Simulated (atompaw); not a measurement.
# Logarithmic derivatives: americium, PAW (atompaw)

americium (Am), PAW, made with atompaw 4.2.0.5 (PBEsol, scalar-relativistic). Core [Xe] 4f14 5d10 5f7, reference 6s2 6p6 6d0 7s1.75 7p0.25. Waves: 6s (bound): rc 2.10 bohr; 7s (bound): rc 2.85 bohr; 6p (bound): rc 2.40 bohr; 7p (bound): rc 2.85 bohr; 6d (bound, empty): rc 2.85 bohr; 6d channel at 0.35 Ry: rc 2.85 bohr. Local part: bessel scheme, radius 2.70 bohr. Core correction: smooth core density matched at 1.75 bohr. Augmentation charge: sinc compensation charge, radius 2.05 bohr; PAW radius 2.85 bohr; waves and projectors: custom polynom gramschmidtortho.

The phase is arctan(r·u′/u) with u = r·R(r), unwrapped; energies in Ry, scanned from -6 to 5 Ry. A pole is an energy at which the radial function vanishes at the test radius. The pseudo phase is shifted by a multiple of π to meet the all-electron one at the reference energy, and phase errors are pseudo minus all-electron; the curves can meet again beyond the range given. Levels narrower than the energy grid can be missing from the lists of poles.

Q: For each channel, where are the poles, and over which energies does the pseudopotential scatter like the atom?

A:

| channel | radius (bohr) | reference energy (Ry) | poles, all-electron | poles, pseudo | unbroken range about the reference energy with phases within 0.05 rad | phase error 1 Ry above the reference energy (rad) |
| --- | --- | --- | --- | --- | --- | --- |
| s | 2.86 | -0.31 | -3.71, 2.84 | -3.71, 2.71 | below 4.3 | -0.005 |
| p | 2.86 | -0.08 | -1.43, 4.87 | -1.43, 4.88 | the whole range | +0.001 |
| d | 2.86 | -0.11 | 1.13 | 1.13 | the whole range | +0.000 |

Phases in the s channel:

```tsv
E (Ry)	all-electron	pseudo
-6.00	1.409	1.409
-5.76	1.405	1.404
-5.52	1.399	1.399
-5.28	1.393	1.392
-5.04	1.385	1.385
-4.80	1.375	1.375
-4.56	1.362	1.362
-4.32	1.340	1.340
-4.08	1.287	1.287
-3.84	0.211	0.209
-3.60	-1.669	-1.669
-3.36	-1.731	-1.731
-3.12	-1.758	-1.758
-2.88	-1.778	-1.778
-2.64	-1.796	-1.796
-2.40	-1.815	-1.815
-2.16	-1.835	-1.835
-1.92	-1.859	-1.859
-1.68	-1.888	-1.888
-1.44	-1.924	-1.924
-1.20	-1.971	-1.971
-0.96	-2.035	-2.035
-0.72	-2.129	-2.130
-0.48	-2.277	-2.278
-0.24	-2.530	-2.530
0.00	-2.964	-2.965
0.24	-3.530	-3.533
0.48	-3.967	-3.971
0.72	-4.222	-4.227
0.96	-4.372	-4.377
1.20	-4.467	-4.472
1.44	-4.533	-4.539
1.68	-4.581	-4.588
1.92	-4.619	-4.626
2.16	-4.649	-4.657
2.40	-4.674	-4.683
2.64	-4.696	-4.706
2.88	-4.715	-4.728
3.12	-4.733	-4.748
3.36	-4.750	-4.768
3.60	-4.767	-4.789
3.84	-4.783	-4.811
4.08	-4.800	-4.837
4.32	-4.818	-4.866
4.56	-4.837	-4.904
4.80	-4.859	-4.955
```

Timing: the atompaw run behind this took 15 s of wall time on one thread (processor not recorded).
